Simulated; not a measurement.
Two structures of CH7NOSi, singlet, reached by relaxing down either side of one saddle point (PBE0-D4/def2-TZVP). Energies are electronic, without zero-point energy. Computed with an electronic-structure code (basis: def2-TZVPP and def2-QZVPP); correlated methods freeze the cores. Extrapolation: Hartree–Fock as exp(−7.88 √X), correlation as X^−2.97. First:

```csv
atom,x (Å),y (Å),z (Å)
Si1,-0.8685,0.5698,0.6955
N2,-0.0584,-0.7527,-0.0086
C3,0.7245,-0.7139,-1.2235
O4,0.0836,1.7817,1.2867
H5,0.6916,1.5569,1.9923
H6,-1.6712,1.2785,-0.3279
H7,-1.6943,-0.0284,1.7788
H8,0.0037,-1.6178,0.5016
H9,0.4851,-1.5538,-1.8832
H10,0.4989,0.2029,-1.7738
H11,1.8051,-0.7232,-1.0380
```

Second:

```
11
angstrom
Si -1.0964 0.7974 0.7184
N 0.2651 -0.5528 0.3407
C 0.8803 -0.3039 -0.9791
O -0.3799 2.1367 0.4992
H 0.9646 -0.4360 1.0702
H -2.1216 0.2635 -0.2382
H -1.4611 0.2861 2.0800
H -0.0898 -1.5032 0.4110
H 0.1335 -0.4909 -1.7500
H 1.1585 0.7488 -1.0116
H 1.7469 -0.9456 -1.1406
```

Problem. Which bonds change from the first to the second?

Solution. CH₇NOSi ([CH3][NH][SiH2][OH]) → CH₅N ([CH3][NH2]) + SiH₂O ([O][SiH2]) (still joined by a long Si–N bond); bonds formed: N2–H5; bonds broken: O4–H5; bonds weakened to dative contacts: Si1–N2.

Problem. Give the saddle point's structure and its height above each. (An estimate is asked for; the value comes from the calculation.)

Solution. The calculation gives: 39.99 kcal/mol above the first and 13.65 kcal/mol above the second (CCSD(T) at an estimated basis limit (MP2 extrapolated from triple and quadruple zeta, plus CCSD(T) − MP2 in triple zeta)).
```
11
angstrom
Si -1.0777 0.7164 0.7798
N 0.3148 -0.4142 0.2980
C 0.7667 -0.5548 -1.0835
O 0.0241 1.6286 1.4593
H 0.7207 0.5610 0.9342
H -1.7522 1.1400 -0.4785
H -2.0393 -0.0593 1.6111
H 0.3865 -1.2834 0.8147
H 0.1321 -1.2415 -1.6479
H 0.7278 0.4221 -1.5674
H 1.7966 -0.9148 -1.1200
```

The T1 diagnostic stays at or below 0.014.

Labels in which every atom is bracketed show which atoms are joined, not bond orders.

For scale, one of the runs: CCSD(T)/def2-TZVPP, 233 basis functions (an equivalent command: `dft run in.yaml --threads 4`). Time: 98 s of wall clock on 4 CPU threads; the host was shared. Peak host memory: 4.2 GiB.
